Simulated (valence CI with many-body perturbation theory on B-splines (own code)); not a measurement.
Pa85+: E2, M1, M2 decay

Method: configuration interaction combined with many-body perturbation theory (CI+MBPT): four valence electrons over a frozen Dirac-Fock core [He], a basis of 11 s, 11 p, 9 d, 7 f, 5 g, 2 h, 1 i functions for each j, with the one-electron correlation potential Σ1 (screened to all orders), the two-electron term Σ2, the three-electron term Σ3, Breit, model QED; selected single and double excitations, second order for the rest (own B-spline code, finite nucleus).

No measured spectrum was set against this ion. As an estimate, large intervals hold to a few tenths of a per cent, small ones and those within an open d or f shell to about a per cent. Among the levels kept, up to 310 cm⁻¹ of a level comes from second order outside the variational space, and about a tenth of that is noise between levels of different J, which matters for small intervals.

Lines 1 to 50 of 59 in falling wavelength, among levels below 1679.1 Ry, chosen from the decays that carry over 1 % of a level's rate. Wavelengths and rates use the calculated energies. Electric multipoles are in the length gauge, E1 and E2 with the static RPA response of the core. S is in atomic units (e²a₀⁴ for E2 and M2, e²a₀⁶ for E3), for M1 in squared Bohr magnetons. Weak lines are less certain than strong ones. Lines between different terms over intervals too small for the method are left out, as are lines whose strength nearly cancels. The highest levels of a list are the least certain.

Levels are named by their leading jj configuration (3d3/2^4 stands for four electrons in 3d with j = 3/2), which in mixed levels can hold well under half, so a name can repeat and another be missing. Letters in brackets count levels of one name in rising energy.

```csv
λ vac (nm),Upper,Lower,Type,A (s⁻¹),S (a.u.)
0.3310,(2s 2p1/2 2p3/2^2) J=2 [a],(2s 2p1/2^2 2p3/2) J=2,M1,3.53e+11,2.37e+00
0.3281,(2s^2 2p1/2 2p3/2) J=1,(2s^2 2p1/2^2) J=0,M1,3.12e+11,1.22e+00
0.3266,(2s^2 2p1/2 2p3/2) J=2,(2s^2 2p1/2^2) J=0,E2,4.15e+09,6.89e-06
0.3240,(2s^2 2p3/2^2) J=2,(2s^2 2p1/2 2p3/2) J=2,M1,2.41e+11,1.52e+00
0.3226,(2s^2 2p3/2^2) J=2,(2s^2 2p1/2 2p3/2) J=1,M1,2.39e+11,1.49e+00
0.3224,(2s^2 2p3/2 3d5/2) J=4,(2s^2 2p1/2 3d5/2) J=3,M1,2.25e+11,2.52e+00
0.3186,(2s^2 2p3/2 3p1/2) J=2,(2s^2 2p1/2 3p1/2) J=1,M1,2.44e+11,1.46e+00
0.3169,(2s^2 2p3/2^2) J=0,(2s^2 2p1/2 2p3/2) J=2,E2,1.20e+10,3.43e-06
0.3155,(2s^2 2p3/2^2) J=0,(2s^2 2p1/2 2p3/2) J=1,M1,5.04e+11,5.87e-01
0.2943,(2s 2p1/2^2 2p3/2) J=2,(2s^2 2p1/2^2) J=0,M2,7.78e+08,7.67e-07
0.09220,(2s 2p1/2^2 3p1/2) J=0,(2s 2p1/2^2 2p3/2) J=1,M1,5.31e+11,1.54e-02
0.09156,(2s^2 2p3/2 3p1/2) J=2,(2s^2 2p3/2^2) J=0,E2,1.93e+12,5.55e-06
0.09141,(2s^2 2p1/2 3p1/2) J=1,(2s^2 2p1/2 2p3/2) J=2,E2,5.01e+12,8.57e-06
0.09141,(2s^2 2p1/2 3p1/2) J=1,(2s^2 2p1/2 2p3/2) J=2,M1,4.51e+11,3.83e-02
0.09140,(2s 2p1/2^2 3p1/2) J=0,(2s 2p1/2^2 2p3/2) J=2,E2,9.98e+12,5.69e-06
0.09130,(2s^2 2p1/2 3p1/2) J=1,(2s^2 2p1/2 2p3/2) J=1,E2,5.02e+12,8.52e-06
0.09098,(2s^2 2p3/2 3p1/2) J=1,(2s^2 2p3/2^2) J=2,E2,5.05e+12,8.44e-06
0.09098,(2s^2 2p3/2 3p1/2) J=1,(2s^2 2p3/2^2) J=2,M1,4.48e+11,3.75e-02
0.09098,(2s^2 2p3/2 3p1/2) J=2,(2s^2 2p3/2^2) J=2,E2,7.02e+12,1.95e-05
0.09098,(2s^2 2p3/2 3p1/2) J=2,(2s^2 2p3/2^2) J=2,M1,2.70e+11,3.77e-02
0.09093,(2s^2 2p1/2 3p1/2) J=0,(2s^2 2p1/2 2p3/2) J=2,E2,9.97e+12,5.53e-06
0.09082,(2s^2 2p1/2 3p1/2) J=0,(2s^2 2p1/2 2p3/2) J=1,M1,5.23e+11,1.45e-02
0.08525,(2s 2p1/2 2p3/2 3p3/2) J=4,(2s 2p1/2 2p3/2^2) J=2 [b],E2,4.04e+11,1.46e-06
0.08449,(2s 2p1/2 2p3/2 3p3/2) J=4,(2s 2p1/2 2p3/2^2) J=3,E2,3.15e+12,1.09e-05
0.08444,(2s^2 2p3/2 3p3/2) J=2,(2s^2 2p3/2^2) J=0,E2,2.10e+12,4.02e-06
0.08444,(2s 2p1/2 2p3/2 3p3/2) J=0 [b],(2s 2p1/2 2p3/2^2) J=2 [b],E2,5.92e+12,2.27e-06
0.08444,(2s 2p1/2 2p3/2 3p3/2) J=3 [a],(2s 2p1/2 2p3/2^2) J=2 [a],E2,3.35e+12,9.00e-06
0.08435,(2s 2p1/2 2p3/2 3p3/2) J=1 [d],(2s 2p1/2 2p3/2^2) J=2 [b],E2,3.27e+12,3.74e-06
0.08432,(2s 2p1/2 2p3/2 3p3/2) J=1 [d],(2s 2p1/2 2p3/2^2) J=1 [a],E2,3.01e+12,3.44e-06
0.08428,(2s^2 2p1/2 3p3/2) J=2,(2s^2 2p1/2 2p3/2) J=2,E2,3.62e+12,6.88e-06
0.08427,(2s^2 2p1/2 3p3/2) J=1,(2s^2 2p1/2 2p3/2) J=2,E2,2.61e+12,2.97e-06
0.08422,(2s 2p1/2 2p3/2 3p3/2) J=4,(2s 2p1/2 2p3/2^2) J=2 [a],E2,2.02e+11,6.88e-07
0.08422,(2s^2 2p3/2 3d5/2) J=4,(2s 2p1/2 2p3/2^2) J=3,E2,2.47e+11,8.41e-07
0.08419,(2s^2 2p3/2 3p3/2) J=3,(2s^2 2p3/2^2) J=2,E2,4.15e+12,1.10e-05
0.08419,(2s^2 2p1/2 3p3/2) J=2,(2s^2 2p1/2 2p3/2) J=1,E2,1.57e+12,2.97e-06
0.08418,(2s^2 2p3/2 3p3/2) J=1,(2s^2 2p3/2^2) J=2,E2,4.16e+12,4.71e-06
0.08418,(2s^2 2p1/2 3p3/2) J=1,(2s^2 2p1/2 2p3/2) J=1,E2,2.62e+12,2.97e-06
0.08374,(2s^2 2p3/2 3p3/2) J=0,(2s^2 2p3/2^2) J=2,E2,1.06e+13,3.89e-06
0.08208,(2s^2 2p3/2 3d5/2) J=4,(2s^2 2p3/2^2) J=2,M2,4.08e+11,1.22e-06
0.06728,(2s 2p1/2 2p3/2 3p3/2) J=3 [a],(2s 2p1/2^2 2p3/2) J=2,E2,1.50e+12,1.29e-06
0.06714,(2s 2p1/2 2p3/2 3p3/2) J=4,(2s 2p1/2^2 2p3/2) J=2,E2,4.32e+12,4.74e-06
0.06701,(2s 2p1/2 2p3/2 3p3/2) J=1 [d],(2s 2p1/2^2 2p3/2) J=1,E2,3.69e+12,1.34e-06
0.06699,(2s^2 2p1/2 3p3/2) J=2,(2s^2 2p1/2^2) J=0,E2,5.32e+12,3.21e-06
0.06699,(2s^2 2p1/2 3p3/2) J=1,(2s^2 2p1/2^2) J=0,M1,3.34e+11,1.12e-02
0.06697,(2s^2 2p3/2 3d5/2) J=4,(2s 2p1/2^2 2p3/2) J=2,E2,1.49e+12,1.61e-06
0.06682,(2s^2 2p3/2 3p3/2) J=3,(2s^2 2p1/2 2p3/2) J=2,E2,2.71e+12,2.26e-06
0.06682,(2s^2 2p3/2 3p3/2) J=1,(2s^2 2p1/2 2p3/2) J=2,E2,5.86e+12,2.09e-06
0.06676,(2s^2 2p3/2 3p3/2) J=3,(2s^2 2p1/2 2p3/2) J=1,E2,4.02e+12,3.34e-06
0.06676,(2s^2 2p3/2 3p3/2) J=1,(2s^2 2p1/2 2p3/2) J=1,E2,6.70e+11,2.38e-07
0.06668,(2s^2 2p3/2 3p3/2) J=2,(2s^2 2p1/2 2p3/2) J=2,E2,4.65e+12,2.74e-06
```

The calculation behind this took 3.1 min of wall time on one thread of Arm Neoverse V2. The host was shared, so the time is rough.
